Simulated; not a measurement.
Task: Ionisation of neutral rutherfordium, [Rn] 5f14 6d2 7s2, to [Rn] 5f14 6d1 7s2 as the strength of local exchange is varied. Method: Dirac Kohn-Sham, Slater X-alpha exchange (alpha = 2/3 is LDA exchange), no correlation, spin-unpolarised, spherical densities, point nucleus; open shells fill j = l - 1/2 first; computed with a radial shooting solver on a logarithmic mesh with Libxc functionals.

| alpha | E(Rf) (hartree) | exchange (hartree) | IE (eV) | -e of the level emptied (eV) | <r> of it (bohr) |
|---|---|---|---|---|---|
| 0.667 | -38749.0509 | -576.7039 | 5.133 | 1.622 (6d3/2) | 2.788 |
| 0.719 | -38794.0391 | -622.4347 | 5.599 | 1.979 (6d3/2) | 2.707 |
| 0.88 | -38933.6827 | -764.7255 | 7.160 | 3.234 (6d3/2) | 2.504 |
| 0.894 | -38945.8508 | -777.1486 | 7.304 | 3.353 (6d3/2) | 2.489 |
| 0.917 | -38965.8500 | -797.5755 | 7.543 | 3.552 (6d3/2) | 2.465 |
| x | -38871.1675 | -700.9614 | 6.441 | 2.646 (6d3/2) | 2.587 |

Which alpha was used in the last row?

Result: alpha = 0.808. NIST Atomic Spectra Database: 6.02 +/- 0.04 eV (theoretical). The Delta-SCF value meets it near alpha = 0.76. Spin polarisation and multiplet splitting are left out, so open shells lie too high by an amount that depends on their filling.

Beside tabulated values, note that spin-unpolarised runs miss the spin-polarisation part of the exchange energy of open shells.

Timing: 12 timed runs behind this took 0.29 to 0.33 s of wall time each (median 0.3 s), on one thread (processor not recorded).
